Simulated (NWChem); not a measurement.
|  | SMILES | formula | geometry optimised at |
|---|---|---|---|
| A | S[Te]S | H2TeS2 | PBE0/def2-SVP |
| B | [GaH]([OH])[NH2] | GaNH4O | PBE0/def2-SVP |
| C | [SH][Mg][SH] | MgH2S2 | PBE0/def2-SVP |
| D | NBO | BNH4O | PBE0/def2-SVP |

### Question
Rank by vertical ionisation energy (ΔSCF), lowest first, as NWChem gives it at B3LYP/def2-SVP; def2 core potentials past Kr. Flexible species stand in one conformer each, which need not be the lowest.

### Answer
A (8.75 eV), C (9.05 eV), B (9.55 eV), D (10.34 eV)
